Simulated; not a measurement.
The geometry has C3v symmetry (within 0.05 Å) and had no frequency check at the DFT level, so a distortion to lower symmetry isn't ruled out.

Species: B13N13H30 nanodot (charge 0, multiplicity 1).

Method: PBE0-D3(BJ)/def2-SVP // PBE-D3(BJ)/def2-SVP.

Input:
```yaml
crystal:
  periodic: [false, false, false]
  atoms:
    - { symbol: B, position_ang: [-0.437119, -0.437113, -0.437065] }
    - { symbol: N, position_ang: [0.452871, 0.452866, 0.452756] }
    - { symbol: N, position_ang: [-1.350366, -1.350353, 0.483119] }
    - { symbol: N, position_ang: [-1.35045, 0.482963, -1.350447] }
    - { symbol: B, position_ang: [-0.454911, 1.372368, 1.372233] }
    - { symbol: N, position_ang: [0.482947, -1.350453, -1.35045] }
    - { symbol: B, position_ang: [1.372366, -0.454928, 1.37223] }
    - { symbol: B, position_ang: [1.372295, 1.372281, -0.455035] }
    - { symbol: B, position_ang: [-2.300041, -0.483432, 1.411809] }
    - { symbol: B, position_ang: [-2.30022, 1.411517, -0.483578] }
    - { symbol: N, position_ang: [-1.368947, 0.414433, 2.252022] }
    - { symbol: N, position_ang: [-1.369188, 2.251998, 0.414095] }
    - { symbol: B, position_ang: [-0.483453, -2.300039, 1.411806] }
    - { symbol: B, position_ang: [-0.483502, 1.411686, -2.300153] }
    - { symbol: N, position_ang: [0.414423, -1.368956, 2.252019] }
    - { symbol: N, position_ang: [0.414228, 2.252027, -1.369162] }
    - { symbol: B, position_ang: [1.411492, -2.300235, -0.483584] }
    - { symbol: B, position_ang: [1.411677, -0.483513, -2.300158] }
    - { symbol: N, position_ang: [2.251984, -1.369213, 0.414088] }
    - { symbol: N, position_ang: [2.252029, 0.414207, -1.369165] }
    - { symbol: N, position_ang: [-3.166993, 0.447915, 0.448122] }
    - { symbol: B, position_ang: [-0.480094, -0.480093, 3.232653] }
    - { symbol: B, position_ang: [-0.480047, 3.232617, -0.48009] }
    - { symbol: N, position_ang: [0.447883, -3.166999, 0.448116] }
    - { symbol: N, position_ang: [0.448135, 0.448136, -3.166979] }
    - { symbol: B, position_ang: [3.232611, -0.480081, -0.480097] }
    - { symbol: H, position_ang: [-1.959223, -1.959201, -0.083035] }
    - { symbol: H, position_ang: [-1.959021, -0.08344, -1.959342] }
    - { symbol: H, position_ang: [0.206025, 2.097729, 2.097625] }
    - { symbol: H, position_ang: [-0.083464, -1.959016, -1.959345] }
    - { symbol: H, position_ang: [2.097736, 0.206, 2.097622] }
    - { symbol: H, position_ang: [2.097693, 2.097671, 0.205876] }
    - { symbol: H, position_ang: [-3.058679, -1.192995, 2.065751] }
    - { symbol: H, position_ang: [-3.059171, 2.065062, -1.193186] }
    - { symbol: H, position_ang: [-1.920499, 0.996473, 2.89568] }
    - { symbol: H, position_ang: [-1.920729, 2.895696, 0.996108] }
    - { symbol: H, position_ang: [-1.193023, -3.05867, 2.065748] }
    - { symbol: H, position_ang: [-1.193105, 2.065562, -3.058816] }
    - { symbol: H, position_ang: [0.996457, -1.920515, 2.895675] }
    - { symbol: H, position_ang: [0.99628, 2.895659, -1.920729] }
    - { symbol: H, position_ang: [2.065028, -3.059191, -1.193195] }
    - { symbol: H, position_ang: [2.065545, -1.193121, -3.058822] }
    - { symbol: H, position_ang: [2.895677, -1.920762, 0.996098] }
    - { symbol: H, position_ang: [2.895667, 0.996253, -1.920732] }
    - { symbol: H, position_ang: [-3.822192, -0.11442, -0.113945] }
    - { symbol: H, position_ang: [-3.791552, 1.027354, 1.02748] }
    - { symbol: H, position_ang: [0.238356, 0.238347, 3.92108] }
    - { symbol: H, position_ang: [-1.211925, -1.211918, 3.903836] }
    - { symbol: H, position_ang: [0.23882, 3.920158, 0.238758] }
    - { symbol: H, position_ang: [-1.211363, 3.904607, -1.211687] }
    - { symbol: H, position_ang: [-0.11446, -3.822191, -0.113951] }
    - { symbol: H, position_ang: [1.027317, -3.791564, 1.027472] }
    - { symbol: H, position_ang: [-0.113861, -0.113853, -3.822537] }
    - { symbol: H, position_ang: [1.027704, 1.0277, -3.79124] }
    - { symbol: H, position_ang: [3.920162, 0.238778, 0.238751] }
    - { symbol: H, position_ang: [3.904591, -1.211401, -1.211696] }
basis:
  gaussian: { orbitals: def2-svp }
hamiltonian:
  xc: pbe0
  dispersion: d3bj
output:
  orbitals: { seedname: orb }
  forces: true
scf:
  lower_state_search: light
magnetization:
  spin_polarized: false
```

Output:

```
Functional definition: PBE0
5252 factors; integrals over basis functions are off by at most 1.4e-3 eV
mean field evaluation 1: about -28592.0755 eV, gradient 1.2e2 eV
mean field evaluation 2: about -28550.9398 eV, gradient 1.9e2 eV
mean field evaluation 4: about -28623.1563 eV, gradient 8.3e0 eV
mean field evaluation 8: about -28624.4949 eV, gradient 1.5e0 eV
mean field evaluation 16: about -28624.5013 eV, gradient 4.6e-4 eV
mean field -28624.50134587 eV, -1051.9310220767 hartree, gradient 1.6e-5 eV, S^2 0.000000; 0 other end points of the search recorded, 0 dependent functions left out
reference -28624.50140023 eV, -1051.9310240746 hartree; 93, 93 occupied and 421, 421 virtual orbitals, 5252 factors
Total energy: -28627.12407166 eV, -1052.0274054719 hartree
Atom 0 at    -0.437119    -0.437113    -0.437065 Å, force     0.034466     0.034357     0.033896 eV/Å
Atom 1 at     0.452871     0.452866     0.452756 Å, force    -0.067629    -0.067584    -0.067501 eV/Å
Atom 2 at    -1.350366    -1.350353     0.483119 Å, force    -0.096056    -0.095969    -0.118202 eV/Å
Atom 3 at    -1.350450     0.482963    -1.350447 Å, force    -0.095261    -0.118601    -0.095999 eV/Å
Atom 4 at    -0.454911     1.372368     1.372233 Å, force     0.004058    -0.035751    -0.035781 eV/Å
Atom 5 at     0.482947    -1.350453    -1.350450 Å, force    -0.118731    -0.095443    -0.095818 eV/Å
Atom 6 at     1.372366    -0.454928     1.372230 Å, force    -0.035632     0.004036    -0.035660 eV/Å
Atom 7 at     1.372295     1.372281    -0.455035 Å, force    -0.035518    -0.035568     0.004174 eV/Å
Atom 8 at    -2.300041    -0.483432     1.411809 Å, force     0.094264     0.049157    -0.031858 eV/Å
Atom 9 at    -2.300220     1.411517    -0.483578 Å, force     0.094072    -0.031882     0.049151 eV/Å
Atom 10 at    -1.368947     0.414433     2.252022 Å, force    -0.129716     0.083686     0.062489 eV/Å
Atom 11 at    -1.369188     2.251998     0.414095 Å, force    -0.129235     0.062482     0.084206 eV/Å
Atom 12 at    -0.483453    -2.300039     1.411806 Å, force     0.049175     0.094312    -0.031835 eV/Å
Atom 13 at    -0.483502     1.411686    -2.300153 Å, force     0.048775    -0.031993     0.094531 eV/Å
Atom 14 at     0.414423    -1.368956     2.252019 Å, force     0.083655    -0.129605     0.062458 eV/Å
Atom 15 at     0.414228     2.252027    -1.369162 Å, force     0.084241     0.062300    -0.129176 eV/Å
Atom 16 at     1.411492    -2.300235    -0.483584 Å, force    -0.031661     0.094091     0.048988 eV/Å
Atom 17 at     1.411677    -0.483513    -2.300158 Å, force    -0.031720     0.048901     0.094284 eV/Å
Atom 18 at     2.251984    -1.369213     0.414088 Å, force     0.062387    -0.129295     0.084120 eV/Å
Atom 19 at     2.252029     0.414207    -1.369165 Å, force     0.062222     0.084219    -0.129146 eV/Å
Atom 20 at    -3.166993     0.447915     0.448122 Å, force    -0.233664     0.004645     0.004501 eV/Å
Atom 21 at    -0.480094    -0.480093     3.232653 Å, force     0.013238     0.013215    -0.103732 eV/Å
Atom 22 at    -0.480047     3.232617    -0.480090 Å, force     0.013632    -0.103822     0.013269 eV/Å
Atom 23 at     0.447883    -3.166999     0.448116 Å, force     0.004428    -0.233733     0.004599 eV/Å
Atom 24 at     0.448135     0.448136    -3.166979 Å, force     0.004533     0.004591    -0.234168 eV/Å
Atom 25 at     3.232611    -0.480081    -0.480097 Å, force    -0.103848     0.013585     0.013286 eV/Å
Atom 26 at    -1.959223    -1.959201    -0.083035 Å, force     0.233062     0.233038     0.216310 eV/Å
Atom 27 at    -1.959021    -0.083440    -1.959342 Å, force     0.232672     0.216590     0.233068 eV/Å
Atom 28 at     0.206025     2.097729     2.097625 Å, force    -0.084976    -0.098131    -0.098328 eV/Å
Atom 29 at    -0.083464    -1.959016    -1.959345 Å, force     0.216605     0.232672     0.233086 eV/Å
Atom 30 at     2.097736     0.206000     2.097622 Å, force    -0.098179    -0.084995    -0.098282 eV/Å
Atom 31 at     2.097693     2.097671     0.205876 Å, force    -0.098279    -0.098226    -0.085004 eV/Å
Atom 32 at    -3.058679    -1.192995     2.065751 Å, force     0.104994     0.096046    -0.089355 eV/Å
Atom 33 at    -3.059171     2.065062    -1.193186 Å, force     0.105128    -0.089098     0.096065 eV/Å
Atom 34 at    -1.920499     0.996473     2.895680 Å, force     0.202461    -0.212434    -0.237707 eV/Å
Atom 35 at    -1.920729     2.895696     0.996108 Å, force     0.202370    -0.237783    -0.212445 eV/Å
Atom 36 at    -1.193023    -3.058670     2.065748 Å, force     0.096038     0.104997    -0.089375 eV/Å
Atom 37 at    -1.193105     2.065562    -3.058816 Å, force     0.095973    -0.089471     0.104909 eV/Å
Atom 38 at     0.996457    -1.920515     2.895675 Å, force    -0.212414     0.202485    -0.237713 eV/Å
Atom 39 at     0.996280     2.895659    -1.920729 Å, force    -0.212490    -0.237636     0.202433 eV/Å
Atom 40 at     2.065028    -3.059191    -1.193195 Å, force    -0.089060     0.105216     0.096027 eV/Å
Atom 41 at     2.065545    -1.193121    -3.058822 Å, force    -0.089448     0.096045     0.104876 eV/Å
Atom 42 at     2.895677    -1.920762     0.996098 Å, force    -0.237758     0.202390    -0.212440 eV/Å
Atom 43 at     2.895667     0.996253    -1.920732 Å, force    -0.237652    -0.212485     0.202423 eV/Å
Atom 44 at    -3.822192    -0.114420    -0.113945 Å, force     0.264505     0.214144     0.213928 eV/Å
Atom 45 at    -3.791552     1.027354     1.027480 Å, force     0.244884    -0.210931    -0.210975 eV/Å
Atom 46 at     0.238356     0.238347     3.921080 Å, force    -0.093667    -0.093663    -0.091672 eV/Å
Atom 47 at    -1.211925    -1.211918     3.903836 Å, force     0.089948     0.089932    -0.089659 eV/Å
Atom 48 at     0.238820     3.920158     0.238758 Å, force    -0.093817    -0.091292    -0.093760 eV/Å
Atom 49 at    -1.211363     3.904607    -1.211687 Å, force     0.089759    -0.089848     0.089856 eV/Å
Atom 50 at    -0.114460    -3.822191    -0.113951 Å, force     0.214131     0.264508     0.213936 eV/Å
Atom 51 at     1.027317    -3.791564     1.027472 Å, force    -0.210924     0.244913    -0.210976 eV/Å
Atom 52 at    -0.113861    -0.113853    -3.822537 Å, force     0.213867     0.213863     0.264740 eV/Å
Atom 53 at     1.027704     1.027700    -3.791240 Å, force    -0.211063    -0.211067     0.244815 eV/Å
Atom 54 at     3.920162     0.238778     0.238751 Å, force    -0.091335    -0.093855    -0.093699 eV/Å
Atom 55 at     3.904591    -1.211401    -1.211696 Å, force    -0.089811     0.089750     0.089838 eV/Å
Dipole moment:    -1.416294    -1.416277    -1.416145 e Å
```
